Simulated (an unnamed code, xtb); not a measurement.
# Two structures of CHAuS2

Structure X is `S=C[S][Au]`, a singlet and structure Y is a singlet given by its coordinates. Both are isolated molecules in the gas phase, relaxed with PBE0-D3(BJ)/def2-SVP; the shapes shown needn't be the lowest conformers.

X (Å):

```yaml
atoms:
  - { symbol: C, position_ang: [-0.4668, -1.7119, 1.9785] }
  - { symbol: Au, position_ang: [-1.9549, -0.5410, -0.6314] }
  - { symbol: S, position_ang: [-0.1288, -2.5890, 3.3025] }
  - { symbol: S, position_ang: [-1.9390, -1.9965, 1.1243] }
  - { symbol: H, position_ang: [0.2005, -0.9302, 1.5846] }
```

Y (Å):

```xyz
5

C    -2.2578   -1.0939    1.5054
Au   -4.0017   -1.4718    2.3905
S    -0.9472   -0.6190    2.3160
S    -2.4231   -1.3607   -0.1941
H    -1.1419   -1.0430   -0.5305
```

Close contacts (Å): C1–Au2 1.99, C1–S3 1.61, C1–S4 1.73, Au2–S4 3.03, S4–H5 1.36.

Energies in hartree; the thermal terms are from PBE0-D3(BJ)/def2-SVP harmonic frequencies (ideal gas, rigid rotor, one conformer each, 298.15 K, 1 atm) and include the zero-point energy:

```
                               X           Y
E, CCSD(T)/def2-TZVP  −969.279934  −969.272698
   zero-point energy     0.018127     0.016321
        H(298 K) − E     0.024344     0.022287
        G(298 K) − E    −0.014000    −0.015281
```

Problem. Work out ΔE, ΔE₀, ΔH and ΔG for X → Y in kcal/mol (1 Eh = 627.51 kcal/mol) and the equilibrium ratio [Y]/[X].

Solution. 1. ΔE = −969.272698 − (−969.279934) = +0.007236 Eh = +4.54 kcal/mol.
2. ΔE₀ = ΔE + ΔZPE = +0.007236 + (−0.001806) Eh = +3.41 kcal/mol.
3. ΔH = ΔE + (−0.002057) Eh = +3.25 kcal/mol.
4. ΔG = ΔE + (−0.001281) Eh = +3.74 kcal/mol, so ΔS = (ΔH − ΔG)/T = −6.8 J/(mol K).
5. kT = 0.9442 mEh, so K = [Y]/[X] = exp(−ΔG/kT) = exp(−6.31) ≈ 0.0018.

Structure X is favoured at this temperature. An error of 1 kcal/mol in ΔG would change K by a factor of 5.4. Large T1 diagnostics make the coupled-cluster value less sure. Mirror images and further conformers aren't counted.

Other levels gave ΔE = +19.7 (GFN2-xTB); +5.3 (r2SCAN-D4/def2-SVP, GFN2-xTB geometries); +5.8 (PBE0-D3(BJ)/def2-SVP); +17.1 (HF/def2-TZVP); +2.1 (MP2/def2-TZVP) kcal/mol. The correlated steps freeze 11 core orbitals; the last core shell of Au is correlated, in a basis made for valence electrons. Atoms past krypton carry core potentials in the def2 sets, without spin–orbit terms. Programs: unnamed code, xtb 6.7.1.

Wall time of the runs with 5 atoms in the input: unnamed code (8 runs), 1.7 to 58 s each. They ran on 2 threads of Intel Xeon at 2.7 GHz. The times give a sense of scale. The hosts were shared, so the times are rough. The unnamed code was a development build.
